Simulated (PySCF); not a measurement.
These 4 structures share the formula C6H16Sn. Method used: PySCF 2.14.0, PBE0-D3(BJ)/def2-SVP geometry optimisation, gas phase, def2 core potentials past Kr. Energies are electronic, without zero-point or thermal terms, for one conformer each. No frequencies were run at this level. Point groups hold within 0.08 Å.

Question: Rank from lowest to highest electronic energy at this level (kcal/mol).
A. `CCC[CH2][SnH]([CH3])[CH3]` (SnHMe2(nBu))
B. SnHMe2(tBu), `C[C]([SnH]([CH3])[CH3])(C)C`
C. SnHEt3 (`[H][Sn]([CH2]C)([CH2]C)[CH2]C`)
D. Sn(iPr)Me3, `C[CH](C)[Sn]([CH3])([CH3])[CH3]`

Answer: D (0.0), B (2.9), A (3.3), C (8.3).

Neighbours under 2.5 kcal/mol apart ([H][Sn]([CH3])([CH3])[C](C)(C)C and [H][Sn]([CH3])([CH3])[CH2]CCC) can change places with a better method, another conformer or zero-point energy.

```csv
SMILES,E (Eh),E rel (kcal/mol),dipole (D),point group,"A, B, C (MHz)"
C[CH](C)[Sn]([CH3])([CH3])[CH3],-452.11169,0.0,0.12,near Cs,"1901, 1224, 1088"
[H][Sn]([CH3])([CH3])[C](C)(C)C,-452.10713,2.9,0.58,near Cs,"2106, 1184, 1010"
[H][Sn]([CH3])([CH3])[CH2]CCC,-452.10646,3.3,0.65,C1,"3132, 644.5, 574.9"
[H][Sn]([CH2]C)([CH2]C)[CH2]C,-452.09838,8.3,0.73,C3,"1439, 1433, 783.6"
```

Question: How do the relative energies change in single points at PBE0/pcSseg-1 (def2-TZVP on Sn) (no added dispersion term) on the same geometries?

Answer: 
```json
{"SMILES": "C[CH](C)[Sn]([CH3])([CH3])[CH3]", "PBE0-D3(BJ)/def2-SVP (kcal/mol)": "0.0", "PBE0/pcSseg-1 (def2-TZVP on Sn) (kcal/mol)": "0.0", "shift": "0.0"}
{"SMILES": "[H][Sn]([CH3])([CH3])[C](C)(C)C", "PBE0-D3(BJ)/def2-SVP (kcal/mol)": "2.9", "PBE0/pcSseg-1 (def2-TZVP on Sn) (kcal/mol)": "4.8", "shift": "+1.9"}
{"SMILES": "[H][Sn]([CH3])([CH3])[CH2]CCC", "PBE0-D3(BJ)/def2-SVP (kcal/mol)": "3.3", "PBE0/pcSseg-1 (def2-TZVP on Sn) (kcal/mol)": "4.0", "shift": "+0.7"}
{"SMILES": "[H][Sn]([CH2]C)([CH2]C)[CH2]C", "PBE0-D3(BJ)/def2-SVP (kcal/mol)": "8.3", "PBE0/pcSseg-1 (def2-TZVP on Sn) (kcal/mol)": "9.8", "shift": "+1.5"}
```

Each column counts from its own lowest isomer. The lowest isomer stays, but the order above it changes; the largest shift is 1.9 kcal/mol.

Question: As an exercise, what shares would exp(−E/RT) give at 298.15 K from these electronic energies alone (no entropy, no degeneracies)?

Answer: RT = 0.592 kcal/mol: C[CH](C)[Sn]([CH3])([CH3])[CH3] 98.8 %, [H][Sn]([CH3])([CH3])[C](C)(C)C 0.8 %, [H][Sn]([CH3])([CH3])[CH2]CCC 0.4 %, [H][Sn]([CH2]C)([CH2]C)[CH2]C under 0.1 %.

Wall time of the runs with 23 atoms in the input: PBE0/pcSseg-1 Sn:def2-TZVP NMR shielding (4 runs), 61 s to 2.8 min each; PBE0-D3(BJ)/def2-SVP geometry optimisation (4 runs), 2.6 to 13 min each. They ran on one thread of various AMD EPYC, Arm Neoverse and Intel Xeon processors. The times give a sense of scale, and aren't a controlled comparison. The hosts were shared with other jobs, which can slow a run.
